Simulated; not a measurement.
Reaction (ligand exchange at a B–C bond): `BC[SiH2][NH][AlH2]` + NH₃ → `BN` + `C[SiH2][NH][AlH2]`

Gas-phase electronic energies from the program, PBE0-D4/def2-TZVP geometries. CBS: MP2 limit from def2 TZ/QZ plus the TZ coupled-cluster correction, frozen cores. This one scheme is used for every species. Functionals use def2-TZVPP. B3LYP here is the variant with VWN-RPA as its local correlation; programs differ in this. One conformer a species, not always the lowest.

`BC[SiH2][NH][AlH2]`:

Z-matrix (Å, degrees):
```
C
Si 1 1.895
B 1 1.531 2 109.3
H 1 1.094 2 103.9 3 122.9
H 1 1.096 2 103.3 3 -121.8
N 2 1.726 1 111.4 3 -175.6
H 2 1.489 1 108.0 3 62.1
H 2 1.485 1 110.5 3 -57.4
H 3 1.198 1 120.7 2 90.3
H 3 1.199 1 120.9 2 -86.1
Al 6 1.783 2 129.2 1 116.7
H 6 1.013 2 114.6 1 -64.6
H 11 1.580 6 118.1 2 -1.7
H 11 1.583 6 117.3 2 178.6
```

NH₃:

Z-matrix (Å, degrees):
```
N
H 1 1.013
H 1 1.013 2 107.1
H 1 1.013 2 107.1 3 -114.5
```

`BN`:

Cartesian coordinates in Å:
```
B 0.017 0.541 0.417
N -0.018 -0.556 -0.428
H -0.986 0.872 0.979
H 1.050 1.128 0.562
H 0.787 -0.890 -0.932
H -0.850 -1.096 -0.597
```

`C[SiH2][NH][AlH2]`:

Cartesian coordinates in Å:
```
C -1.633 1.200 0.142
Si -0.075 0.586 -0.685
N 0.371 -1.009 -0.183
Al 1.836 -1.557 0.668
H -1.880 2.207 -0.204
H -2.481 0.550 -0.089
H -1.514 1.230 1.228
H -0.282 0.638 -2.163
H 1.072 1.469 -0.340
H -0.297 -1.730 -0.427
H 1.967 -3.106 0.976
H 2.915 -0.478 1.078
```

```json
{"level": "B3LYP-D4", "ΔE (kcal/mol)": "-31.4", "difference from CCSD(T)/CBS": "-1.7"}
{"level": "ωB97X-V", "ΔE (kcal/mol)": "-30.5", "difference from CCSD(T)/CBS": "-0.8"}
{"level": "B2PLYP", "ΔE (kcal/mol)": "-31.7", "difference from CCSD(T)/CBS": "-2.0"}
{"level": "PBE", "ΔE (kcal/mol)": "-31.2", "difference from CCSD(T)/CBS": "-1.5"}
{"level": "HF/def2-TZVPP", "ΔE (kcal/mol)": "-31.6", "difference from CCSD(T)/CBS": "-1.9"}
{"level": "MP2/def2-TZVPP", "ΔE (kcal/mol)": "-30.1", "difference from CCSD(T)/CBS": "-0.4"}
{"level": "CCSD(T)/def2-TZVPP", "ΔE (kcal/mol)": "-30.2", "difference from CCSD(T)/CBS": "-0.5"}
{"level": "HF/def2-QZVPP", "ΔE (kcal/mol)": "-31.5", "difference from CCSD(T)/CBS": "-1.8"}
{"level": "SCS-MP2/def2-QZVPP", "ΔE (kcal/mol)": "-30.2", "difference from CCSD(T)/CBS": "-0.5"}
{"level": "CCSD/CBS(def2)", "ΔE (kcal/mol)": "-29.8", "difference from CCSD(T)/CBS": "-0.1"}
{"level": "CCSD(T)/CBS", "ΔE (kcal/mol)": "-29.7", "difference from CCSD(T)/CBS": "0"}
```

Largest T1 diagnostic among the species: 0.012.

The D4 term adds +1.1 kcal/mol with B3LYP and +0.6 kcal/mol with PBE0; it sums over pairs of atoms, weighted by their polarisabilities, and B3LYP, whose exchange is more repulsive, gets the larger term. In def2-TZVPP, CCSD(T) changes the Hartree–Fock value by +1.4 kcal/mol (the triples alone add +0.1 kcal/mol) and MP2 changes it by +1.5 kcal/mol.

CCSD(T)/CBS has its own doubt, a few kJ/mol and more with outer-core shells, so smaller differences from it don't rank the levels.

Wall times of runs on species here (4 to 14 atoms): PBE0-D4/def2-TZVPP single point (4 runs), 0.46 to 4.2 s each on 2 to 4 threads; B3LYP-D4/def2-TZVPP single point (4 runs), 0.8 to 7 s each on 2 to 4 threads; PBE0-D4/def2-TZVP vibrational analysis (2 runs), 7.5 to 9 s each on 2 threads; PBE0-D4/def2-TZVP relaxation (4 runs), 2.4 to 88 s each on 2 to 4 threads; MP2/def2-QZVPP single point (2 runs), 21 to 31 s each on 4 threads; CCSD(T)/def2-TZVPP single point (4 runs), 1.6 s to 13 min each on 2 to 4 threads. They ran on AMD EPYC 7R13 or Arm Neoverse V1 (where recorded). Some hosts were shared, and the program was a development build.
